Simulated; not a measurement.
Consider the ligand exchange at the Si–C bond: `C/N=C(\C)[SiH3]` + `NBO` → `NBO[SiH3]` + `C/C=N/C`.

Calculated with an electronic-structure code (gas phase, PBE0-D4/def2-TZVP geometries, no zero-point term in ΔE). CCSD(T)/CBS is the MP2 limit (def2-TZVPP, def2-QZVPP) plus CCSD(T) − MP2 in def2-TZVPP, frozen cores. This one scheme is used for every species. Double bonds are as drawn, so ΔE can hold a change between cis and trans. Functionals use def2-TZVPP. B3LYP here is the variant with VWN-RPA as its local correlation; programs differ in this. One conformer a species, not always the lowest.

```
             level  ΔE (kcal/mol)  difference from CCSD(T)/CBS
            PBE-D4          -24.0                          3.3
         r2SCAN-D4          -27.1                          0.2
           PBE0-D4          -25.7                          1.6
          B3LYP-D4          -27.8                         -0.5
           ωB97X-V          -27.4                         -0.1
           ωB97M-V          -27.2                          0.1
            B2PLYP          -29.2                         -1.9
               PBE          -25.1                          2.2
            r2SCAN          -27.4                         -0.1
              PBE0          -26.6                          0.7
             B3LYP          -29.5                         -2.2
     HF/def2-TZVPP          -34.8                         -7.5
    MP2/def2-TZVPP          -27.8                         -0.5
SCS-MP2/def2-TZVPP          -29.1                         -1.8
   CCSD/def2-TZVPP          -28.7                         -1.4
CCSD(T)/def2-TZVPP          -27.6                         -0.3
     HF/def2-QZVPP          -35.1                         -7.8
    MP2/def2-QZVPP          -27.8                         -0.5
SCS-MP2/def2-QZVPP          -29.0                         -1.7
      HF/CBS(def2)          -35.2                         -7.9
     MP2/CBS(def2)          -27.6                         -0.3
    CCSD/CBS(def2)          -28.5                         -1.2
       CCSD(T)/CBS          -27.3                            0
```

Largest T1 diagnostic among the species: 0.012.

In def2-TZVPP, CCSD(T) changes the Hartree–Fock value by +7.2 kcal/mol (the triples alone add +1.1 kcal/mol) and MP2 changes it by +7.0 kcal/mol. From PBE to PBE0 (25 % exact exchange), in def2-TZVPP and without D4, ΔE moves by −1.6 kcal/mol. The D4 term adds +1.6 kcal/mol with B3LYP and +0.9 kcal/mol with PBE0; it sums over pairs of atoms, weighted by their polarisabilities, and B3LYP, whose exchange is more repulsive, gets the larger term.

CCSD(T)/CBS has its own doubt, a few kJ/mol and more with outer-core shells, so smaller differences from it don't rank the levels.

Wall times of runs on species here (7 to 14 atoms): PBE-D4/def2-TZVPP single point (4 runs), 1.5 to 3.3 s each on 2 to 4 threads; B3LYP-D4/def2-TZVPP single point (4 runs), 2.6 to 6 s each on 2 to 4 threads; B97M-V/def2-TZVPP single point (3 runs), 3.8 to 12 s each on 2 threads; wB97M-V/def2-TZVPP single point (4 runs), 5 to 14 s each on 2 to 4 threads; PBE0-D4/def2-TZVP relaxation (4 runs), 15 to 54 s each on 2 to 4 threads; PBE0-D4/def2-TZVP vibrational analysis (3 runs), 62 s to 2.5 min each on 2 threads. They ran on AMD EPYC 7R13 or Arm Neoverse V1 (where recorded). Some hosts were shared, so the times are rough. The program was a development build.
